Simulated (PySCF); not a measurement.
Levels of Sg⁹⁵⁺ from EOM-EA-GCCSD

Reference: closed-shell Sg⁹⁶⁺, [Ne]; one electron is added. Calculated with PySCF 2.14, two-component X2C-1e with screened spin-orbit coupling, an uncontracted even-tempered set (16 s from 26 bohr⁻², ratio 2.6; 14 p from 34 bohr⁻², ratio 2.6; 6 d from 35 bohr⁻², ratio 2.8; 3 f from 700 bohr⁻², ratio 2.8); frozen 1s2; the 44 highest virtual spinors dropped; of the others 52 kept and the rest restored at second order. No Breit or QED terms. Binding energies in eV.

| level | Koopmans | second order | EOM-CCSD |
| --- | --- | --- | --- |
| 3s1/2 | 17555.0 | 17556.2 | 17556.2 |
| 3p1/2 | 17262.9 | 17264.4 | 17264.4 |
| 3p3/2 | 14994.4 | 14995.4 | 14995.4 |
| 3d3/2 | 14693.4 | 14694.3 | 14694.3 |
| 3d5/2 | 14254.7 | 14255.4 | 14255.4 |

Electric-dipole lines between these computed levels:

```csv
lower,upper,ΔE (eV),vacuum wavelength (nm)
3s1/2,3p1/2,291.86,4.248
3s1/2,3p3/2,2560.9,0.4841
3p1/2,3d3/2,2570.1,0.4824
3p3/2,3d3/2,301.05,4.118
3p3/2,3d5/2,739.92,1.676
```

For comparison, the ionisation energy of Sg⁹⁵⁺ is 17500 ± 400 eV (theoretical estimate listed by NIST; NIST Atomic Spectra Database, ionization energies).

Only part of the computed levels is shown.
